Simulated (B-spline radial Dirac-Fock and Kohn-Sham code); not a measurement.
**Cross section and asymmetry of the 6p3/2 subshell of Sg⁶⁺**

System: the Sg⁶⁺ ion in the configuration [Rn] 5f14 (predicted ground configuration). The computed 6p3/2 threshold is 108.3 eV; without correlation, outer thresholds are uncertain by 1 to 2 eV.

Calculated with a radial finite-basis atomic code, using the independent-particle Dirac-Slater model, thresholds from Dirac-Fock. Interchannel coupling and autoionising resonances are not included, so magnitudes near threshold are approximate.

Q: How do σ and β run from threshold to 400 eV kinetic energy?

A: The cross section shows no minimum in this range. It is largest at the lowest energy, 0.482 Mb. β ranges from -0.48 (at 104.7 eV) to 0.97.

```csv
kinetic energy (eV),σ (Mb),β
1.5,0.482,0.97
1.9,0.477,0.96
2.3,0.472,0.94
2.9,0.465,0.93
3.7,0.456,0.90
4.6,0.446,0.88
5.7,0.434,0.84
7.2,0.419,0.80
9.0,0.402,0.74
11.2,0.383,0.68
14.0,0.363,0.61
17.5,0.342,0.53
21.9,0.315,0.41
27.4,0.284,0.27
34.2,0.255,0.12
42.8,0.224,-0.04
53.5,0.196,-0.20
66.9,0.169,-0.34
83.7,0.144,-0.44
104.7,0.122,-0.48
130.9,0.103,-0.47
163.6,0.0858,-0.42
204.6,0.0711,-0.33
255.8,0.0586,-0.22
319.9,0.0479,-0.08
400.0,0.0390,0.08
```
